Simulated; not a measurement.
Species: Bh III. Configuration: [Rn] 5f14 6d4 7s1 (the NIST ground configuration). Calculated with a radial shooting solver on a logarithmic mesh with Libxc functionals: Dirac Kohn-Sham, PBE, spin-unpolarised, spherical densities, finite nucleus; open shells fill j = l - 1/2 first; Fermi nuclear charge, rms radius 5.97 fm (estimated from 0.836 A^(1/3) + 0.57 fm).

Spin-orbit splittings of the eigenvalues, e(l+1/2) - e(l-1/2), with zeta = 2 splitting/(2l+1) and mean radii in bohr:

| shell | occ. | splitting (eV) | zeta (eV) | <r> j=l-1/2 | <r> j=l+1/2 |
|---|---|---|---|---|---|
| 2p | 6 | 8390 | 5594 | 0.03454 | 0.04705 |
| 3p | 6 | 2007 | 1338 | 0.1074 | 0.1297 |
| 3d | 10 | 362.3 | 144.9 | 0.1108 | 0.1171 |
| 4p | 6 | 561.0 | 374.0 | 0.2446 | 0.2859 |
| 4d | 10 | 94.87 | 37.95 | 0.2780 | 0.2894 |
| 4f | 14 | 27.35 | 7.813 | 0.2696 | 0.2749 |
| 5p | 6 | 154.2 | 102.8 | 0.5080 | 0.5920 |
| 5d | 10 | 22.33 | 8.933 | 0.6345 | 0.6613 |
| 5f | 14 | 4.084 | 1.167 | 0.8213 | 0.8435 |
| 6p | 6 | 27.71 | 18.47 | 1.146 | 1.396 |
| 6d | 4 | 1.948 | 0.7791 | 1.922 | 2.045 |

Cost: the run behind this needed 0.28 s of wall time on one thread (processor not recorded).
